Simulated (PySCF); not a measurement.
# Orbital picture of AlAt

r²SCAN at R = 2.660 Å; basis Al cc-pV(D+d)Z, At cc-pVDZ-PP with ECP60; scalar-relativistic core potentials; PySCF 2.14. State: ¹Σ⁺ (singlet), closed shell. Only the outer orbitals are listed, counted within each symmetry, core potentials removing the inner ones.

| orbital | occ. | ε (eV) | on Al (%) | main shells (%) |
| --- | --- | --- | --- | --- |
| 7σ | 2 | -19.31 | 3 | 97 At s |
| 8σ | 2 | -9.34 | 58 | 55 Al s, 40 At p |
| 4π | 2 | -6.57 | 8 | 92 At p |
| 4π | 2 | -6.57 | 8 | 92 At p |
| 9σ | 2 | -5.94 | 62 | 40 Al s, 38 At p, 21 Al p |
| 5π | 0 | -2.52 | 93 | 93 Al p |
| 5π | 0 | -2.52 | 93 | 93 Al p |
| 10σ | 0 | -0.46 | 88 | 81 Al p, 13 At p |

**Question.** Which are the highest filled and the lowest empty level, where do they sit, and how wide is the gap?

**Answer.** Highest filled 9σ at -5.94 eV (in %: 40 Al s, 38 At p, 21 Al p); lowest empty 5π at -2.52 eV (in %: 93 Al p); the gap at r²SCAN is 3.42 eV.

| Property | Result |
| --- | --- |
| bond order (Mayer) | 1.24 |
| ⟨S²⟩ | 0.000 |
| charge on Al (Mulliken, basis-dependent) | 0.23 |
| charge on Al (Löwdin, basis-dependent) | 0.09 |
| dipole moment (positive dipole means Al(−)At(+)) | -1.55 D |

Spin–orbit coupling is left out, which matters for elements this heavy, above all for dissociation energies.
